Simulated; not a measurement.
Reactions of `[CH3][GeH]([OH])[TeH]`.

Calculated with an electronic-structure code (gas phase, PBE0-D4/def2-TZVP geometries, no zero-point term in ΔE). CBS: MP2 limit from def2 TZ/QZ plus the TZ coupled-cluster correction, frozen cores. This one scheme is used for every species. Elements past krypton have def2 core potentials. For Ga, Ge, Se, Te outer-core shells are correlated without core-valence functions, which leaves a few kJ/mol of doubt a bond. Scalar relativity is left out up to krypton. Each species was taken in one conformer, which may not be the lowest.

```tsv
reaction	HF/CBS(def2) (kJ/mol)
`[CH3][GeH]([OH])[TeH]` + NH₃ → `[CH3][GeH]([NH2])[OH]` + H₂Te	48
`[CH3][GeH]([OH])[TeH]` → `[GeH3][O]C[TeH]`	200
`[CH3][GeH]([OH])[TeH]` + H₂ → `[CH3][GeH2][TeH]` + H₂O	6
`[CH3][GeH]([OH])[TeH]` + H₂Se → `[CH3][GeH]([OH])[SeH]` + H₂Te	0
`[CH3][GeH]([OH])[TeH]` + `C[O][Ga]([OH])[OH]` → `C[O][Ga]([OH])[O]C` + `[OH][GeH2][TeH]`	90
`[CH3][GeH]([OH])[TeH]` + H–F → `[CH3][GeH]([OH])[F]` + H₂Te	-36
`[CH3][GeH]([OH])[TeH]` + `BO` → `[CH3][GeH]([OH])[BH]O` + H₂Te	106
`[CH3][GeH]([OH])[TeH]` + `N=CO` → `C/N=C/O` + `[OH][GeH2][TeH]`	60
`[CH3][GeH]([OH])[TeH]` + H₂ → `[OH][GeH2][TeH]` + CH₄	-48
`[CH3][GeH]([OH])[TeH]` + BH₃ → `[BH2][GeH]([CH3])[OH]` + H₂Te	93
```

Q: Give the CCSD(T)/CBS values in the same order. (Estimate.)

A: The calculation gave: 61, 208, 15, 6, 111, -2, 99, 73, -20, 90 kJ/mol.

Largest T1 diagnostic: 0.014, for `C[O][Ga]([OH])[OH]`.

Wall-clock times of runs on species here (2 to 13 atoms): PBE0-D4/def2-TZVP vibrational analysis (15 runs), 0.15 s to 1.9 min each on 2 to 4 threads; PBE0-D4/def2-TZVP relaxation (22 runs), 0.15 to 87 s each on 2 to 4 threads, plus one NVIDIA H100 GPU for 2 of the runs. They ran on various AMD EPYC, Arm Neoverse and Intel Xeon processors (where recorded). Some hosts and some GPUs were shared with other jobs. The program was a development build.
